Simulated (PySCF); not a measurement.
**Radial density of At⁸³⁺ (astatine, charge +83)**

M06, 1s2, closed-shell 1S. Calculation: PySCF 2.14, in an even-tempered Gaussian basis (15 s from 290 bohr⁻², ratio 2.2; 7 p from 430 bohr⁻², ratio 2.4; 4 d from 1300 bohr⁻², ratio 2.4; 3 f from 1900 bohr⁻², ratio 2.4; 3 g from 2900 bohr⁻², ratio 2.4); no relativity, point nucleus.

```
r (bohr)  4πr²ρ (e/bohr)
0.000302          0.4213
0.000507           1.151
0.000854           3.071
 0.00144           7.872
 0.00241           18.86
 0.00406           40.35
 0.00683           71.30
  0.0115           91.50
  0.0193           68.65
  0.0325           20.90
  0.0547           1.396
  0.0920        0.007146
```

A non-relativistic calculation at this Z misses sizeable relativistic shifts.
